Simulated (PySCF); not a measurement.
Record of a relaxation.

Compound: CH₄BBrO.
Bonds: C1–O2, O2–B3, B3–Br4. Hydrogens: H5, H6, H7 on C1; H8 on B3.

Computed by this run: PBE0-D3(BJ)/def2-SVP geometry optimisation, gas phase (PySCF 2.14.0); density fitting, grid level 1; the optimiser is geomeTRIC in internal coordinates, started from a GFN2-xTB structure with every atom displaced at random (about 0.01 Å). The frame can shift and turn from step to step; on so coarse a grid that alone can change the energy by a few meV, and forces under 0.02 eV/Å are noise.

Step 0: E = -73849.9705 eV, largest atomic force 1.670 eV/Å
```
atom  x, y, z in Å  |  force x, y, z in eV/Å
C1     -1.033    0.292    0.117   -0.868   0.996  -0.199
O2     -0.105   -0.723    0.104   -1.073  -0.590   0.298
B3      1.171   -0.651   -0.104    1.657   0.108  -0.175
Br4     2.134    0.984   -0.447   -0.007   0.236  -0.048
H5     -0.598    1.291   -0.056    0.148  -0.116   0.068
H6     -1.568    0.307    1.075   -0.003  -0.090   0.121
H7     -1.768    0.119   -0.679   -0.126  -0.087  -0.045
H8      1.821   -1.639   -0.062    0.272  -0.458  -0.021
```

Step 1: E = -73850.0334 eV, largest atomic force 0.407 eV/Å
```
atom  x, y, z in Å  |  force x, y, z in eV/Å
C1     -1.071    0.375    0.270    0.228  -0.266   0.016
O2     -0.119   -0.672    0.255    0.185   0.106  -0.050
B3      1.198   -0.590    0.043   -0.402  -0.037   0.049
Br4     2.098    1.079   -0.307    0.049   0.098  -0.010
H5     -0.596    1.352    0.119    0.018   0.115  -0.012
H6     -1.586    0.356    1.239   -0.041   0.025   0.047
H7     -1.805    0.192   -0.525   -0.049   0.000  -0.049
H8      1.858   -1.593    0.066    0.011  -0.041   0.009
```

Step 2: E = -73850.0360 eV, largest atomic force 0.112 eV/Å
```
atom  x, y, z in Å  |  force x, y, z in eV/Å
C1     -1.066    0.371    0.270    0.055  -0.079  -0.005
O2     -0.119   -0.675    0.254    0.057   0.082  -0.033
B3      1.193   -0.589    0.040   -0.096  -0.029   0.051
Br4     2.095    1.089   -0.297    0.003   0.003  -0.003
H5     -0.593    1.352    0.113   -0.011  -0.001   0.004
H6     -1.582    0.359    1.241   -0.006   0.010  -0.001
H7     -1.804    0.187   -0.524   -0.011   0.011   0.002
H8      1.854   -1.592    0.066    0.010   0.003  -0.015
```

Step 3: E = -73850.0363 eV, largest atomic force 0.036 eV/Å
```
atom  x, y, z in Å  |  force x, y, z in eV/Å
C1     -1.065    0.368    0.269   -0.004  -0.009   0.006
O2     -0.117   -0.674    0.254   -0.013   0.033  -0.003
B3      1.193   -0.588    0.046    0.004  -0.018  -0.030
Br4     2.094    1.092   -0.294    0.003  -0.005   0.013
H5     -0.596    1.351    0.112   -0.004  -0.011   0.001
H6     -1.583    0.358    1.239    0.002   0.000  -0.006
H7     -1.804    0.185   -0.525    0.006  -0.001   0.006
H8      1.855   -1.592    0.061    0.007   0.012   0.012
```

Step 4: E = -73850.0363 eV, largest atomic force 0.038 eV/Å
```
atom  x, y, z in Å  |  force x, y, z in eV/Å
C1     -1.066    0.367    0.267   -0.013   0.010   0.005
O2     -0.116   -0.672    0.250   -0.028   0.004  -0.011
B3      1.194   -0.586    0.043    0.037  -0.009   0.007
Br4     2.099    1.093   -0.285   -0.008   0.000   0.003
H5     -0.600    1.351    0.109    0.004  -0.001  -0.001
H6     -1.581    0.357    1.239    0.003  -0.004  -0.001
H7     -1.808    0.182   -0.523    0.005  -0.005   0.002
H8      1.857   -1.590    0.061    0.000   0.004  -0.003
```

Step 5: E = -73850.0364 eV, largest atomic force 0.023 eV/Å
```
atom  x, y, z in Å  |  force x, y, z in eV/Å
C1     -1.066    0.367    0.267   -0.006   0.004   0.003
O2     -0.116   -0.672    0.249   -0.009  -0.018  -0.010
B3      1.194   -0.587    0.043    0.006   0.015   0.015
Br4     2.094    1.095   -0.282    0.012   0.002  -0.002
H5     -0.600    1.351    0.108    0.000   0.001   0.000
H6     -1.580    0.357    1.239    0.001  -0.002   0.001
H7     -1.807    0.181   -0.524   -0.001  -0.002  -0.001
H8      1.859   -1.589    0.061   -0.003   0.001  -0.005
```

Question: Summarise the path.

Answer: The energy falls by 6.35 kJ/mol from step 0 to step 5; nine tenths of that is first reached at step 1. It falls at every step. The largest force goes from 1.670 to 0.023 eV/Å. Among the bonds O2–B3 changes most, from 1.295 to 1.329 Å; the atoms move by 0.028 Å rms after alignment.

The cost below is that of the whole optimisation. Time: 15 s; peak memory 0.39 GiB. Hardware: one thread of an Arm Neoverse V2, no GPU, shared host with 96 logical CPUs at a one-minute load of 27.
